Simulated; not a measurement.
Relaxation of cis-ReMe(CO)4(PMe2Ph) (C13H14O4PRe) with RKS r2SCAN-D4/def2-SVP.

```sh
$ dft run in.yaml --threads 2 --pin off --events-out ev --progress --plain --max-ram 32768MiB --backend cuda --devices 0, --max-vram 18GiB
```

```yaml
crystal:
  periodic: [false, false, false]
  atoms:
    - {symbol: C, position_ang: [-2.141750, 0.458660, 2.612790]}
    - {symbol: C, position_ang: [-2.087110, 0.680380, -1.679750]}
    - {symbol: C, position_ang: [1.117630, -0.016180, 1.946910]}
    - {symbol: C, position_ang: [1.132010, 2.137250, 0.101480]}
    - {symbol: C, position_ang: [1.239820, -0.562740, -0.824640]}
    - {symbol: C, position_ang: [0.531530, -1.403630, -1.673940]}
    - {symbol: C, position_ang: [1.197700, -2.221680, -2.569520]}
    - {symbol: C, position_ang: [2.580270, -2.207430, -2.623650]}
    - {symbol: C, position_ang: [3.294620, -1.374050, -1.777550]}
    - {symbol: C, position_ang: [2.631150, -0.556860, -0.882420]}
    - {symbol: C, position_ang: [-4.094600, 0.564900, 0.408310]}
    - {symbol: C, position_ang: [-2.073770, 2.477420, 0.616920]}
    - {symbol: C, position_ang: [-2.110790, -1.412380, 0.484540]}
    - {symbol: O, position_ang: [-2.080570, 0.793700, -2.819140]}
    - {symbol: O, position_ang: [-5.233010, 0.575270, 0.528080]}
    - {symbol: O, position_ang: [-2.011290, 3.569940, 0.945980]}
    - {symbol: O, position_ang: [-2.051580, -2.522950, 0.747940]}
    - {symbol: P, position_ang: [0.355620, 0.501100, 0.368240]}
    - {symbol: Re, position_ang: [-2.140370, 0.542930, 0.293090]}
    - {symbol: H, position_ang: [-1.605420, 1.302640, 3.055970]}
    - {symbol: H, position_ang: [-1.672920, -0.448700, 3.001260]}
    - {symbol: H, position_ang: [-3.151730, 0.485780, 3.027690]}
    - {symbol: H, position_ang: [2.203710, 0.035620, 1.876930]}
    - {symbol: H, position_ang: [0.765010, 0.640460, 2.740820]}
    - {symbol: H, position_ang: [0.812810, -1.038200, 2.170440]}
    - {symbol: H, position_ang: [0.774290, 2.820720, 0.872030]}
    - {symbol: H, position_ang: [2.217680, 2.068250, 0.152840]}
    - {symbol: H, position_ang: [0.834160, 2.517870, -0.875680]}
    - {symbol: H, position_ang: [-0.550040, -1.417980, -1.634560]}
    - {symbol: H, position_ang: [0.634490, -2.869270, -3.224600]}
    - {symbol: H, position_ang: [3.102570, -2.843860, -3.322060]}
    - {symbol: H, position_ang: [4.374080, -1.361580, -1.815430]}
    - {symbol: H, position_ang: [3.205810, 0.084600, -0.229280]}
basis:
  gaussian: {orbitals: def2-SVP}
hamiltonian: {xc: r2scan, dispersion: d4}
scf: {lower_state_search: "off"}
output: {orbitals: {seedname: orbitals}}
relax: {f_tol: 0.03, max_steps: 70}
```

It took 48 s on 2 threads of AMD EPYC 7R13 on a shared host and a share (18 GiB) of an NVIDIA H100 80GB HBM3, peak host memory 1.1 GiB.

Positions (Å) and forces (eV/Å) at steps 1, 2, 3, 4, 6, 7 of 7:

```xyz
33
step=1 energy=-33290.5797 eV
C    -2.142    0.459    2.613    0.097    0.022   -0.380
C    -2.087    0.680   -1.680   -0.211   -0.126    1.620
C     1.118   -0.016    1.947   -0.210    0.082   -0.187
C     1.132    2.137    0.101   -0.193   -0.227    0.028
C     1.240   -0.563   -0.825   -0.384    0.221    0.210
C     0.532   -1.404   -1.674   -0.296   -0.010    0.005
C     1.198   -2.222   -2.570   -0.023   -0.147   -0.138
C     2.580   -2.207   -2.624    0.058   -0.104   -0.115
C     3.295   -1.374   -1.778    0.247   -0.023   -0.033
C     2.631   -0.557   -0.882    0.049    0.116    0.107
C    -4.095    0.565    0.408    0.854    0.039   -0.131
C    -2.074    2.477    0.617   -0.039   -0.525    0.010
C    -2.111   -1.412    0.485   -0.004    0.455    0.031
O    -2.081    0.794   -2.819    0.073    0.113   -1.467
O    -5.233    0.575    0.528   -1.009   -0.006    0.084
O    -2.011    3.570    0.946    0.073    1.261    0.263
O    -2.052   -2.523    0.748    0.031   -1.247    0.178
P     0.356    0.501    0.368   -0.077    0.147    0.162
Re   -2.140    0.543    0.293    0.197    0.004   -0.320
H    -1.605    1.303    3.056    0.174    0.293    0.051
H    -1.673   -0.449    3.001    0.164   -0.317    0.021
H    -3.152    0.486    3.028   -0.340    0.015    0.003
H     2.204    0.036    1.877    0.358   -0.002    0.023
H     0.765    0.640    2.741   -0.115    0.180    0.311
H     0.813   -1.038    2.170   -0.089   -0.321    0.114
H     0.774    2.821    0.872   -0.091    0.253    0.221
H     2.218    2.068    0.153    0.371    0.027    0.012
H     0.834    2.518   -0.876   -0.081    0.149   -0.297
H    -0.550   -1.418   -1.635   -0.353   -0.008   -0.010
H     0.634   -2.869   -3.225   -0.270   -0.305   -0.308
H     3.103   -2.844   -3.322    0.252   -0.306   -0.338
H     4.374   -1.362   -1.815    0.505    0.008   -0.018
H     3.206    0.085   -0.229    0.281    0.289    0.289
33
step=2 energy=-33290.6953 eV
C    -2.049    0.460    2.561   -0.170   -0.044    0.147
C    -2.125    0.668   -1.674   -0.026   -0.003    0.163
C     1.063   -0.013    1.998    0.116    0.062   -0.154
C     1.116    2.163    0.116    0.037   -0.132    0.044
C     1.233   -0.564   -0.824   -0.005    0.064    0.088
C     0.520   -1.410   -1.682   -0.099    0.004    0.018
C     1.191   -2.236   -2.583    0.009   -0.014   -0.029
C     2.583   -2.223   -2.640    0.014   -0.028   -0.025
C     3.303   -1.382   -1.790    0.087    0.000   -0.011
C     2.634   -0.559   -0.888    0.021    0.015    0.024
C    -4.087    0.572    0.389    0.072   -0.031    0.045
C    -2.057    2.500    0.654   -0.015   -0.046   -0.111
C    -2.104   -1.447    0.516    0.024    0.028   -0.085
O    -2.133    0.771   -2.827    0.026   -0.006   -0.150
O    -5.236    0.586    0.494   -0.063    0.012   -0.040
O    -1.990    3.605    0.980   -0.009   -0.084   -0.004
O    -2.056   -2.571    0.773   -0.022    0.097   -0.013
P     0.364    0.511    0.385   -0.216    0.019   -0.015
Re   -2.126    0.539    0.294   -0.022    0.097   -0.114
H    -1.524    1.319    3.007    0.018    0.030    0.034
H    -1.571   -0.458    2.934    0.002   -0.007    0.061
H    -3.080    0.474    2.943    0.027   -0.003    0.142
H     2.160    0.033    1.976    0.086   -0.015    0.027
H     0.680    0.641    2.791   -0.016    0.035    0.034
H     0.746   -1.042    2.211   -0.026   -0.079    0.006
H     0.744    2.854    0.883   -0.022    0.054    0.062
H     2.211    2.119    0.172    0.113    0.033    0.001
H     0.816    2.540   -0.870   -0.033    0.014   -0.079
H    -0.569   -1.420   -1.649   -0.093   -0.005    0.003
H     0.621   -2.889   -3.244   -0.074   -0.070   -0.073
H     3.109   -2.865   -3.346    0.062   -0.079   -0.083
H     4.393   -1.368   -1.830    0.125    0.004   -0.003
H     3.217    0.089   -0.232    0.074    0.078    0.087
33
step=3 energy=-33290.7129 eV
C    -2.108    0.466    2.602    0.084    0.041    0.059
C    -2.136    0.672   -1.658    0.086    0.038   -0.006
C     1.092   -0.021    1.972    0.015    0.005   -0.020
C     1.125    2.153    0.110   -0.002   -0.010   -0.008
C     1.237   -0.565   -0.832   -0.018   -0.033   -0.034
C     0.530   -1.416   -1.694   -0.024    0.015    0.002
C     1.209   -2.241   -2.594    0.018   -0.009   -0.008
C     2.604   -2.225   -2.644   -0.004   -0.007   -0.008
C     3.320   -1.382   -1.788    0.021    0.003    0.008
C     2.643   -0.559   -0.887    0.003    0.003    0.002
C    -4.106    0.579    0.391   -0.054    0.010    0.114
C    -2.080    2.513    0.652    0.026    0.047    0.025
C    -2.121   -1.437    0.513    0.022   -0.077    0.045
O    -2.133    0.768   -2.813   -0.027   -0.032    0.070
O    -5.257    0.591    0.481    0.103   -0.004   -0.061
O    -2.016    3.620    0.969   -0.015   -0.130   -0.055
O    -2.077   -2.563    0.760   -0.018    0.155   -0.059
P     0.358    0.507    0.375   -0.047    0.054    0.092
Re   -2.144    0.550    0.310   -0.152   -0.047   -0.145
H    -1.556    1.329    3.014   -0.019   -0.037    0.059
H    -1.615   -0.447    2.971    0.003    0.005    0.026
H    -3.118    0.490    3.045    0.032    0.007   -0.104
H     2.192    0.021    1.933   -0.014   -0.006    0.009
H     0.725    0.633    2.775   -0.006    0.000    0.008
H     0.775   -1.051    2.190    0.000   -0.013    0.008
H     0.761    2.845    0.884   -0.004    0.007    0.005
H     2.223    2.105    0.159    0.002    0.006   -0.004
H     0.820    2.536   -0.875   -0.001    0.011   -0.010
H    -0.562   -1.429   -1.666   -0.014   -0.001   -0.003
H     0.642   -2.897   -3.260   -0.007   -0.003   -0.003
H     3.137   -2.870   -3.349    0.003   -0.004   -0.006
H     4.413   -1.365   -1.822    0.005    0.003    0.003
H     3.223    0.090   -0.224    0.004    0.004    0.000
33
step=4 energy=-33290.7173 eV
C    -2.095    0.467    2.607   -0.067    0.010    0.022
C    -2.127    0.669   -1.659   -0.018    0.012    0.048
C     1.098   -0.020    1.973   -0.015    0.003   -0.003
C     1.124    2.155    0.111   -0.009    0.001   -0.005
C     1.233   -0.563   -0.830   -0.005   -0.027   -0.035
C     0.524   -1.412   -1.693   -0.010    0.006    0.004
C     1.204   -2.239   -2.593    0.015   -0.004   -0.005
C     2.599   -2.224   -2.642   -0.006   -0.005   -0.006
C     3.316   -1.381   -1.787    0.015    0.003    0.004
C     2.639   -0.558   -0.886   -0.001   -0.003   -0.003
C    -4.104    0.577    0.393    0.007    0.000    0.050
C    -2.077    2.508    0.643    0.006    0.012    0.044
C    -2.120   -1.437    0.506    0.006   -0.018    0.052
O    -2.122    0.761   -2.815    0.011   -0.016    0.016
O    -5.254    0.589    0.480    0.015    0.000   -0.034
O    -2.013    3.616    0.956   -0.004   -0.021   -0.033
O    -2.077   -2.563    0.749   -0.009    0.026   -0.038
P     0.356    0.509    0.380   -0.004    0.025    0.044
Re   -2.143    0.548    0.308    0.036    0.003   -0.058
H    -1.558    1.323    3.052   -0.013   -0.007   -0.041
H    -1.621   -0.451    2.989    0.006   -0.008   -0.022
H    -3.122    0.490    3.006    0.065    0.004   -0.006
H     2.197    0.023    1.930   -0.009   -0.002    0.002
H     0.732    0.633    2.778   -0.004   -0.003    0.007
H     0.783   -1.051    2.191   -0.001   -0.004    0.005
H     0.763    2.848    0.885   -0.001    0.006    0.000
H     2.222    2.107    0.155   -0.004    0.003   -0.002
H     0.815    2.538   -0.873    0.001    0.007   -0.002
H    -0.567   -1.426   -1.664    0.001   -0.004   -0.005
H     0.636   -2.894   -3.258   -0.003    0.002    0.000
H     3.131   -2.869   -3.348   -0.001    0.000   -0.001
H     4.409   -1.365   -1.821   -0.001    0.002    0.002
H     3.220    0.092   -0.223    0.001   -0.001   -0.003
33
step=6 energy=-33290.7187 eV
C    -2.088    0.472    2.611   -0.026    0.009    0.004
C    -2.130    0.655   -1.652    0.005    0.023    0.081
C     1.092   -0.019    1.977    0.007    0.004   -0.008
C     1.121    2.156    0.111    0.006    0.002   -0.006
C     1.234   -0.565   -0.829   -0.004   -0.001   -0.009
C     0.525   -1.413   -1.693   -0.006    0.003    0.002
C     1.205   -2.236   -2.595    0.007    0.000   -0.004
C     2.600   -2.221   -2.645   -0.001   -0.002   -0.001
C     3.317   -1.380   -1.788    0.005   -0.001    0.005
C     2.640   -0.559   -0.885    0.003   -0.002   -0.006
C    -4.100    0.577    0.393    0.049    0.005    0.040
C    -2.069    2.511    0.646   -0.007    0.006    0.016
C    -2.125   -1.437    0.501   -0.008    0.067    0.026
O    -2.130    0.732   -2.808    0.004   -0.004   -0.069
O    -5.251    0.586    0.467   -0.051    0.003   -0.016
O    -2.003    3.620    0.954   -0.004   -0.018   -0.022
O    -2.095   -2.566    0.726    0.004   -0.068   -0.005
P     0.357    0.509    0.382   -0.018    0.001    0.041
Re   -2.140    0.549    0.313    0.006   -0.008   -0.035
H    -1.543    1.325    3.050   -0.007   -0.012   -0.023
H    -1.617   -0.450    2.986   -0.002    0.003    0.001
H    -3.112    0.503    3.018    0.035   -0.005   -0.007
H     2.191    0.025    1.940   -0.001   -0.002    0.004
H     0.721    0.632    2.781    0.000    0.000    0.001
H     0.777   -1.050    2.193   -0.001   -0.010    0.003
H     0.758    2.850    0.885    0.000    0.001    0.002
H     2.219    2.111    0.156    0.005    0.003   -0.002
H     0.812    2.537   -0.873    0.000    0.005   -0.005
H    -0.566   -1.428   -1.663   -0.004   -0.001   -0.007
H     0.636   -2.889   -3.263   -0.002   -0.005    0.001
H     3.132   -2.865   -3.352    0.001    0.000   -0.005
H     4.410   -1.363   -1.822    0.003    0.001    0.002
H     3.220    0.089   -0.221    0.001    0.004    0.002
33
step=7 energy=-33290.7192 eV
C    -2.086    0.472    2.609    0.004    0.008    0.006
C    -2.128    0.656   -1.651    0.000    0.014    0.020
C     1.092   -0.022    1.978    0.003    0.001   -0.003
C     1.120    2.156    0.113    0.005    0.004   -0.001
C     1.232   -0.565   -0.829    0.002   -0.001   -0.005
C     0.524   -1.412   -1.694    0.000    0.004    0.003
C     1.205   -2.235   -2.596    0.004    0.002    0.002
C     2.600   -2.221   -2.645   -0.001    0.001    0.001
C     3.317   -1.380   -1.787    0.000    0.001    0.000
C     2.638   -0.559   -0.885    0.000   -0.004   -0.003
C    -4.101    0.578    0.395    0.013   -0.002    0.016
C    -2.073    2.510    0.642    0.004    0.001    0.004
C    -2.126   -1.437    0.503    0.000    0.023    0.014
O    -2.125    0.733   -2.807    0.004   -0.004   -0.025
O    -5.252    0.589    0.468   -0.017    0.004   -0.008
O    -2.008    3.621    0.945   -0.005   -0.005   -0.013
O    -2.096   -2.567    0.728    0.001   -0.027   -0.006
P     0.356    0.509    0.384   -0.004   -0.004    0.007
Re   -2.140    0.548    0.313   -0.007   -0.004   -0.001
H    -1.541    1.328    3.040   -0.003   -0.008   -0.002
H    -1.609   -0.447    2.986   -0.004    0.004    0.000
H    -3.106    0.501    3.022    0.007   -0.004   -0.003
H     2.191    0.022    1.941   -0.003   -0.001    0.001
H     0.722    0.628    2.784    0.002   -0.001   -0.002
H     0.777   -1.053    2.193    0.001   -0.001    0.000
H     0.759    2.849    0.888    0.001   -0.001   -0.001
H     2.219    2.111    0.155   -0.001    0.001   -0.001
H     0.809    2.538   -0.870    0.001    0.000    0.001
H    -0.568   -1.426   -1.667    0.001   -0.003   -0.003
H     0.637   -2.889   -3.264    0.001    0.002    0.002
H     3.132   -2.864   -3.352   -0.002    0.001    0.001
H     4.410   -1.363   -1.820   -0.003    0.001    0.001
H     3.219    0.090   -0.220   -0.002   -0.001   -0.001
```

In the def2 sets Re takes a core potential; there is no spin–orbit coupling. The restricted singlet is unstable towards broken spin symmetry in Hartree–Fock (as tested in another run); at r2SCAN-D4/def2-SVP this wasn't settled.
